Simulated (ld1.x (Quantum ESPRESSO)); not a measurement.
Building the RRKJ potential for Pd (Z = 46) (PW91, scalar-relativistic).

The input file (ld1.x (Quantum ESPRESSO) 7.5):

```
&input
   title='Pd', zed=46., rel=1, dft='PW91', iswitch=3,
   config='[Kr] 4d10 5s0 5p0',
   nld=3, rlderiv=2.70, eminld=-6.0, emaxld=5.0, deld=0.02
 /
 &inputp
   pseudotype=2, tm=.false., lloc=0,
   nlcc=.true., rcore=1.50,
   file_pseudopw='Pd.UPF', file_wfcaegen='ae.wfc', file_wfcncgen='nc.wfc', file_beta='beta', file_chi='chi'
 /
3
4P  2  1   6.00   0.00  1.70  1.70  0.0
4D  3  2  10.00   0.00  1.75  1.75  0.0
5S  1  0   0.00   0.00  2.50  2.50  0.0
 &test
   configts(1)='4p6 4d10 5s0 5p0'
 /
```

Command:

```bash
ld1.x < Pd.in > Pd.out
```

Resulting log (shortened: banner, matrices, multipoles, cross overlaps and the repeated all-electron block are left out):

```
Program LD1 v.7.5
     --------------------------- All-electron run ----------------------------

     Pd
     scalar relativistic calculation

     atomic number is 46.00
     dft =PW91   lsd =0 sic =0 latt =0  beta=0.20 tr2=1.0E-14
     Exchange-correlation= PW91
                           (   1   4   2   2   0   0   0)
     mesh =1235 r(mesh) =  99.12271 a.u. xmin = -7.00 dx = 0.01250
     1 Ry =  13.60569312 eV, c = 137.03599908

     n l     nl                  e(Ry)          e(Ha)          e(eV)
     1 0     1S 1( 2.00)     -1776.4335      -888.2167    -24169.6086
     2 0     2S 1( 2.00)      -259.3656      -129.6828     -3528.8491
     2 1     2P 1( 6.00)      -232.5551      -116.2776     -3164.0735
     3 0     3S 1( 2.00)       -46.7548       -23.3774      -636.1318
     3 1     3P 1( 6.00)       -37.9420       -18.9710      -516.2267
     4 0     4S 1( 2.00)        -6.2772        -3.1386       -85.4055
     4 1     4P 1( 6.00)        -3.7681        -1.8840       -51.2673
     3 2     3D 1(10.00)       -23.9376       -11.9688      -325.6880
     4 2     4D 1(10.00)        -0.3022        -0.1511        -4.1115
     5 0     5S 1( 0.00)        -0.2489        -0.1244        -3.3860
     5 1     5P 1( 0.00)        -0.0283        -0.0142        -0.3852

     final scf error:  1.3E-15 reached in  25 iterations

     Etot =  -10093.398378 Ry,   -5046.699189 Ha, -137327.680903 eV

     Ekin =   10469.318092 Ry,    5234.659046 Ha,  142442.329168 eV
     Encl =  -24388.757327 Ry,  -12194.378663 Ha, -331825.947838 eV
     Eh   =    4115.504414 Ry,    2057.752207 Ha,   55994.290102 eV
     Exc  =    -289.463558 Ry,    -144.731779 Ha,   -3938.352335 eV

     normalization and overlap integrals

     s(1S/1S) =  1.000000  <r> =   0.0319  <r2> =    0.0014  r(max) =   0.0207
     s(2S/2S) =  1.000000  <r> =   0.1383  <r2> =    0.0226  r(max) =   0.1175
     s(2P/2P) =  1.000000  <r> =   0.1206  <r2> =    0.0178  r(max) =   0.0938
     s(3S/3S) =  1.000000  <r> =   0.3793  <r2> =    0.1646  r(max) =   0.3401
     s(3P/3P) =  1.000000  <r> =   0.3787  <r2> =    0.1666  r(max) =   0.3358
     s(4S/4S) =  1.000000  <r> =   0.9465  <r2> =    1.0165  r(max) =   0.8469
     s(4P/4P) =  1.000000  <r> =   1.0440  <r2> =    1.2527  r(max) =   0.9129
     s(3D/3D) =  1.000000  <r> =   0.3576  <r2> =    0.1526  r(max) =   0.2819
     s(4D/4D) =  1.000000  <r> =   1.5903  <r2> =    3.2569  r(max) =   1.1012
     s(5S/5S) =  1.000000  <r> =   3.4703  <r2> =   14.1842  r(max) =   2.6748
     s(5P/5P) =  1.000000  <r> =   6.0400  <r2> =   44.9340  r(max) =   4.7534

     ------------------------ End of All-electron run ------------------------

     --------------------- Generating NC pseudopotential ---------------------

      Generating local pot.: lloc=0, matching radius rcloc =   2.5000

      Computing core charge for nlcc:

       r > 1.51 : true rho core
       r < 1.51 : rho core = a sin(br)/r    a=   0.87  b=   1.83

      Integrated core pseudo-charge :   0.88

      Wfc   4P  rcut= 1.684  Estimated cut-off energy=       64.98 Ry
      This function has    0 nodes for 0 < r <    1.684

      Wfc   4D  rcut= 1.771  Estimated cut-off energy=       74.65 Ry
      This function has    0 nodes for 0 < r <    1.771

     ------------------- End of pseudopotential generation -------------------

     Computing logarithmic derivative in   2.69158
     Computing logarithmic derivative in   2.69158
     Computing the partial wave expansion
       no projector for channel:   0
     R is outside the sphere for l=    1 j= 0.00
     R is outside the sphere for l=    2 j= 0.00

     ---------------------- Testing the pseudopotential ----------------------

     Pd
     scalar relativistic calculation

     atomic number is 46.00   valence charge is 16.00
     dft =PW91   lsd =0 sic =0 latt =0  beta=0.20 tr2=1.0E-14
     mesh =1235 r(mesh) =  99.12271 xmin = -7.00 dx = 0.01250

     n l     nl             e AE (Ry)        e PS (Ry)    De AE-PS (Ry)
     2 1     4P   1( 6.00)       -3.76808       -3.76807       -0.00000
     3 2     4D   1(10.00)       -0.30219       -0.30219        0.00000
     1 0     5S   1( 0.00)       -0.24887       -0.24887        0.00000
     3 1     5P   1( 0.00)       -0.02831       -0.01396       -0.01435  !

     eps = 3.1E-16  iter =  4

     Etot =  -10093.398378 Ry,   -5046.699189 Ha, -137327.680903 eV
     Etotps =  -191.291608 Ry,     -95.645804 Ha,   -2602.654916 eV

     Ekin =      85.767310 Ry,      42.883655 Ha,    1166.923694 eV
     Encl =    -294.945331 Ry,    -147.472666 Ha,   -4012.935663 eV
     Ehrt =     170.766636 Ry,      85.383318 Ha,    2323.398450 eV
     Ecxc =     -22.752646 Ry,     -11.376323 Ha,    -309.565518 eV
     (Ecc =      -0.598529 Ry,      -0.299265 Ha,      -8.143408 eV)
     Epseu=    -130.127577 Ry,     -65.063789 Ha,   -1770.475880 eV

     ---------------------- End of pseudopotential test ----------------------
```

Generation and configuration tests took about 1.3 s on one core of a shared server CPU.

Transferability test of the new file with ld1.x, input:

```
&input
   title='Pd', zed=46., rel=1, dft='PW91', iswitch=2,
   config='[Kr] 4d10 5s0 5p0'
 /
 &test
   file_pseudo='Pd.UPF', nconf=8,
   configts(1)='4p6 4d10 5s0 5p0',
   configts(2)='4p6 4d9 5s0 5p0',
   configts(3)='4p6 4d8 5s0 5p0',
   configts(4)='4p6 4d7 5s0 5p0',
   configts(5)='4p6 4d9.5 5s0 5p0',
   configts(6)='4p5 4d10 5s0 5p0',
   configts(7)='4p6 4d8 5s1 5p0',
   configts(8)='4p6 4d6 5s0 5p0'
 /
```

```bash
ld1.x < Pd.test.in > Pd.test.out
```

Pseudopotential blocks of its output, shortened (energy terms left out; the distinct warnings before each block abridged to one line each):

```
     Warning: n=2, l=1 expected 0 nodes, found 1
     ---------------------- Testing the pseudopotential ----------------------

     n l     nl             e AE (Ry)        e PS (Ry)    De AE-PS (Ry)
     2 1     4P   1( 6.00)       -3.76808       -3.76807       -0.00000
     3 2     4D   1(10.00)       -0.30219       -0.30219        0.00000
     1 0     5S   1( 0.00)       -0.24887       -0.24887        0.00000
     3 1     5P   1( 0.00)       -0.02831       -0.01396       -0.01435  !

     eps = 3.4E-15  iter = 19

     Etot =  -10093.398378 Ry,   -5046.699189 Ha, -137327.680903 eV
     Etotps =  -191.291607 Ry,     -95.645804 Ha,   -2602.654902 eV

     ---------------------- End of pseudopotential test ----------------------

          ---------------------- Testing the pseudopotential ----------------------

     n l     nl             e AE (Ry)        e PS (Ry)    De AE-PS (Ry)
     2 1     4P   1( 6.00)       -4.59699       -4.61261        0.01562  !
     3 2     4D   1( 9.00)       -1.07958       -1.08823        0.00866  !
     1 0     5S   1( 0.00)       -0.81819       -0.81850        0.00031
     3 1     5P   1( 0.00)       -0.46821       -0.40715       -0.06107  !

     eps = 5.8E-15  iter = 20

     Etot =  -10092.723273 Ry,   -5046.361636 Ha, -137318.495627 eV
     Etotps =  -190.612979 Ry,     -95.306489 Ha,   -2593.421695 eV
     dEtot_ae =       0.675105 Ry
     dEtot_ps =       0.678628 Ry,   Delta E=      -0.003523 Ry

     ---------------------- End of pseudopotential test ----------------------

          ---------------------- Testing the pseudopotential ----------------------

     n l     nl             e AE (Ry)        e PS (Ry)    De AE-PS (Ry)
     2 1     4P   1( 6.00)       -5.59901       -5.64225        0.04324  !
     3 2     4D   1( 8.00)       -2.01414       -2.03912        0.02498  !
     1 0     5S   1( 0.00)       -1.49642       -1.50084        0.00442
     3 1     5P   1( 0.00)       -1.04565       -0.92623       -0.11942  !

     eps = 5.8E-15  iter = 14

     Etot =  -10091.187527 Ry,   -5045.593763 Ha, -137297.600735 eV
     Etotps =  -189.060766 Ry,     -94.530383 Ha,   -2572.302768 eV
     dEtot_ae =       2.210852 Ry
     dEtot_ps =       2.230841 Ry,   Delta E=      -0.019989 Ry

     ---------------------- End of pseudopotential test ----------------------

          ---------------------- Testing the pseudopotential ----------------------

     n l     nl             e AE (Ry)        e PS (Ry)    De AE-PS (Ry)
     2 1     4P   1( 6.00)       -6.72709       -6.80348        0.07639  !
     3 2     4D   1( 7.00)       -3.06633       -3.10988        0.04355  !
     1 0     5S   1( 0.00)       -2.25750       -2.27148        0.01398  !
     3 1     5P   1( 0.00)       -1.71763       -1.52638       -0.19124  !

     eps = 7.0E-15  iter = 12

     Etot =  -10088.656296 Ry,   -5044.328148 Ha, -137263.161590 eV
     Etotps =  -186.494961 Ry,     -93.247480 Ha,   -2537.393203 eV
     dEtot_ae =       4.742082 Ry
     dEtot_ps =       4.796646 Ry,   Delta E=      -0.054564 Ry

     ---------------------- End of pseudopotential test ----------------------

          ---------------------- Testing the pseudopotential ----------------------

     n l     nl             e AE (Ry)        e PS (Ry)    De AE-PS (Ry)
     2 1     4P   1( 6.00)       -4.15626       -4.16226        0.00600  !
     3 2     4D   1( 9.50)       -0.66728       -0.67041        0.00314
     1 0     5S   1( 0.00)       -0.51724       -0.51703       -0.00021
     3 1     5P   1( 0.00)       -0.22562       -0.18913       -0.03649  !

     eps = 2.4E-15  iter = 23

     Etot =  -10093.158228 Ry,   -5046.579114 Ha, -137324.413487 eV
     Etotps =  -191.050793 Ry,     -95.525396 Ha,   -2599.378459 eV
     dEtot_ae =       0.240151 Ry
     dEtot_ps =       0.240814 Ry,   Delta E=      -0.000663 Ry

     ---------------------- End of pseudopotential test ----------------------

          ---------------------- Testing the pseudopotential ----------------------

     n l     nl             e AE (Ry)        e PS (Ry)    De AE-PS (Ry)
     2 1     4P   1( 5.00)       -4.69079       -4.73733        0.04654  !
     3 2     4D   1(10.00)       -1.13945       -1.15792        0.01847  !
     1 0     5S   1( 0.00)       -0.82679       -0.82333       -0.00347
     3 1     5P   1( 0.00)       -0.47119       -0.40620       -0.06500  !

     eps = 8.9E-15  iter = 20

     Etot =  -10089.191162 Ry,   -5044.595581 Ha, -137270.438816 eV
     Etotps =  -187.060905 Ry,     -93.530453 Ha,   -2545.093270 eV
     dEtot_ae =       4.207216 Ry
     dEtot_ps =       4.230702 Ry,   Delta E=      -0.023486 Ry

     ---------------------- End of pseudopotential test ----------------------

          ---------------------- Testing the pseudopotential ----------------------

     n l     nl             e AE (Ry)        e PS (Ry)    De AE-PS (Ry)
     2 1     4P   1( 6.00)       -4.89750       -4.93959        0.04209  !
     3 2     4D   1( 8.00)       -1.32594       -1.34689        0.02095  !
     1 0     5S   1( 1.00)       -0.92055       -0.91917       -0.00138
     3 1     5P   1( 0.00)       -0.53502       -0.45772       -0.07730  !

     eps = 5.5E-15  iter = 18

     Etot =  -10092.390810 Ry,   -5046.195405 Ha, -137313.972244 eV
     Etotps =  -190.265375 Ry,     -95.132687 Ha,   -2588.692298 eV
     dEtot_ae =       1.007568 Ry
     dEtot_ps =       1.026232 Ry,   Delta E=      -0.018665 Ry

     ---------------------- End of pseudopotential test ----------------------

          Warning: n=3, l=2 expected 0 nodes, found 1
     ---------------------- Testing the pseudopotential ----------------------

     n l     nl             e AE (Ry)        e PS (Ry)    De AE-PS (Ry)
     2 1     4P   1( 6.00)       -7.95589       -8.06423        0.10834  !
     3 2     4D   1( 6.00)       -4.21505       -4.27324        0.05819  !
     1 0     5S   1( 0.00)       -3.08798       -3.11894        0.03096  !
     3 1     5P   1( 0.00)       -2.46662       -2.18871       -0.27791  !

     eps = 5.7E-15  iter = 13

     Etot =  -10085.023446 Ry,   -5042.511723 Ha, -137213.734143 eV
     Etotps =  -182.810243 Ry,     -91.405121 Ha,   -2487.260060 eV
     dEtot_ae =       8.374932 Ry
     dEtot_ps =       8.481364 Ry,   Delta E=      -0.106432 Ry

     ---------------------- End of pseudopotential test ----------------------
```
